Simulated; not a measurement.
Species: Am28+. Configuration: [Kr] 4d10 4f14 5s2 5p5 (the NIST ground configuration). All-electron calculation, scalar-relativistic Kohn-Sham, exchange-only LDA, spin-polarised, spherical densities, point nucleus; open shells are filled with parallel spins first (spin-orbit coupling, left out, can overturn this in heavy ions). Program: a radial shooting solver on a logarithmic mesh with Libxc functionals.

Unscreened Slater integrals over Kohn-Sham orbitals (cm^-1). They are taken over the spin-up orbitals. Empty in this configuration: 5d.

integral    value
F0(5p,5p)  305290
F2(5p,5p)  164570
F0(5p,5s)  317930
G1(5p,5s)  211050
F0(5p,4f)  372500
F2(5p,4f)  123090
G2(5p,4f)   37577
G4(5p,4f)   35316
F0(5p,5d)  292920
F2(5p,5d)  155210
G1(5p,5d)  195650
G3(5p,5d)  125010
F0(5s,5s)  333280
F0(5s,4f)  399350
G3(5s,4f)   46747
F0(5s,5d)  303510
G2(5s,5d)  142760
F0(4f,4f)  611260
F2(4f,4f)  318570
F4(4f,4f)  206520
F6(4f,4f)  150650
F0(4f,5d)  351060
F2(4f,5d)  108050
F4(4f,5d)   55309
G1(4f,5d)   31368
G3(4f,5d)   33855
G5(4f,5d)   28708
F0(5d,5d)  282450
F2(5d,5d)  149880
F4(5d,5d)  103960

Derived for the open shells (J is the average intra-shell exchange parameter used in DFT+U). 5p: J = F2/5 = 32910 cm^-1.

Time and hardware: the run behind this took 0.38 s (wall time) on one thread of Arm Neoverse N1. The host was shared with other jobs, which can slow a run.
